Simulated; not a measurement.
Xe14+, 40 electrons, occupied as [Kr] 4d4.

All-electron calculation, scalar-relativistic Kohn-Sham, SCAN, spin-polarised, spherical densities, finite nucleus; open shells are filled with parallel spins first (spin-orbit coupling, left out, can overturn this in heavy ions); meta-GGA in the generalised Kohn-Sham scheme; Fermi nuclear charge, rms radius 4.7859 fm. Program: a radial shooting solver on a logarithmic mesh with Libxc functionals.

Energy parts (eV):
total: -200788.559
kinetic: 211259.699
electron-nucleus: -473587.725
Hartree: 66352.883
exchange-correlation: -4813.416

Orbitals (lengths in bohr, moments of r in powers of bohr):
| orbital | occ. | eigenvalue (eV) | <r^2> | <1/r> | <r^4> |
|---|---|---|---|---|---|
| 1s up | 1 | -34744.59 | 0.0009641 | 58.10 | 2.438e-06 |
| 1s down | 1 | -34744.50 | 0.0009641 | 58.10 | 2.438e-06 |
| 2s up | 1 | -5691.465 | 0.01547 | 13.35 | 0.0004113 |
| 2s down | 1 | -5689.495 | 0.01547 | 13.36 | 0.0004112 |
| 2p up | 3 | -5135.617 | 0.01228 | 12.73 | 0.0002985 |
| 2p down | 3 | -5133.933 | 0.01227 | 12.73 | 0.0002984 |
| 3s up | 1 | -1411.325 | 0.1061 | 4.825 | 0.01709 |
| 3s down | 1 | -1410.403 | 0.1060 | 4.824 | 0.01703 |
| 3p up | 3 | -1230.398 | 0.1063 | 4.579 | 0.01791 |
| 3p down | 3 | -1229.226 | 0.1061 | 4.579 | 0.01781 |
| 3d up | 5 | -964.5131 | 0.09193 | 4.334 | 0.01530 |
| 3d down | 5 | -962.4964 | 0.09180 | 4.334 | 0.01521 |
| 4s up | 1 | -484.0528 | 0.5257 | 2.049 | 0.3912 |
| 4s down | 1 | -475.5682 | 0.5264 | 2.050 | 0.3935 |
| 4p up | 3 | -422.8842 | 0.5771 | 1.919 | 0.4793 |
| 4p down | 3 | -414.4339 | 0.5784 | 1.920 | 0.4831 |
| 4d up | 4 | -331.9405 | 0.6610 | 1.730 | 0.6565 |

The highest occupied level is 4d up at -331.94 eV. Summed over all electrons, <r^2> = 9.037 bohr^2, which gives a Langevin (diamagnetic) susceptibility term of -7.16 x 10^-6 cm^3/mol. For comparison, the ionisation energy in NIST's Atomic Spectra Database is 343 eV (theoretical). In exact Kohn-Sham theory the highest level is minus the ionisation energy, but local and semilocal functionals leave it too shallow, through self-interaction and a potential that decays too fast; potentials with the right tail come closer.

Empty levels of this run are not shown, since the potential may be unsettled where no density lies.

Time and hardware: the run behind this took 0.18 s of wall time on one thread (processor not recorded).
